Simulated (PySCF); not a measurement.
# A survey of $^{17}$O NMR shifts

Computed data (PySCF 2.14.0 with density-fitted response routines): σ from GIAO-PBE0/pcSseg-1, geometry: GFN2-xTB. One conformer, relativity neglected, no solvent model, fast rotation and ring inversion assumed for equivalent nuclei.

Shieldings were converted by a linear fit to measured shifts: $^{17}$O: δ = 266.70 − 0.911σ (rms 10.7 ppm, 155 shifts, 12.2 ppm with the 3 outliers that the fit left out vs liquid water, solution or neat liquid). Occasional misses reach two or three times the rms, and more in compound classes unlike the fitted ones.

Give the $^{17}$O shifts of `CO[SiH2]C(F)=C(F)F`, `CN([SiH3])[SiH2]/N=C\C(N)=O`, `C=C(O[SiH3])O[C@H](F)CF`, `C=C(O[SiH3])OCC(F)F`.

Answers


```tsv
compound	environment	δ (ppm)
CO[SiH2]C(F)=C(F)F	oxygen bonded to C, Si	-46.9
CN([SiH3])[SiH2]/N=C\C(N)=O	amide-type carbonyl oxygen	324.7
[CH2:1]=[C:2]([O:3][SiH3:4])[O:5][C@H:6]([F:7])[CH2:8][F:9]	O5: ether oxygen	134.6
[CH2:1]=[C:2]([O:3][SiH3:4])[O:5][C@H:6]([F:7])[CH2:8][F:9]	O3: oxygen bonded to C, Si	55.9
[CH2:1]=[C:2]([O:3][SiH3:4])[O:5][CH2:6][CH:7]([F:8])[F:9]	O5: ether oxygen	73.8
[CH2:1]=[C:2]([O:3][SiH3:4])[O:5][CH2:6][CH:7]([F:8])[F:9]	O3: oxygen bonded to C, Si	58.2
```

In solution the two oxygens of a carboxylic acid give one averaged line by proton exchange, and hydrogen bonding shields acid and N–H amide carbonyl oxygens by tens of ppm; neither is in these numbers.

Cost: 4 timed runs behind this (PBE0/pcSseg-1 NMR shielding; inputs of 13 to 20 atoms) took 18 s to 1.9 min of wall time each, on one thread of Arm Neoverse N1 or Intel Xeon 6975P-C. The hosts were shared, so the times are rough.
